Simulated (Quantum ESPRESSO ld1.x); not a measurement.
Problem. These are the eigenvalues of the occupied orbitals of an atom or ion with whole-number occupations (eV). All-electron calculation, scalar-relativistic Kohn-Sham, revPBE, spin-unpolarised, spherical densities, point nucleus. Program: ld1.x of Quantum ESPRESSO 7.5.

| orbital | eigenvalue |
|---|---|
| 1s | -144555 |
| 2s | -34358.9 |
| 2p | -29415.8 |
| 3s | -13901.6 |
| 3p | -12482.9 |

Which element is it, and in what charge state? The configuration may be excited.

Solution. Z = 98, californium, charge +85: Cf85+ in [Ne] 3s2 3p1. The list shows which subshells hold electrons but not how many an open one holds; the 1s level, -5312.3 hartree, gives Z - s = 103.1 by -(Z - s)^2/2, which with screening and relativity narrows Z to a few neighbours, and the depths of the outer levels then fix element, charge and occupations together.

Run time: the run behind this took 0.83 s of wall time on one thread of Intel Xeon at 2.6 GHz. The host was shared with other jobs, which can slow a run.
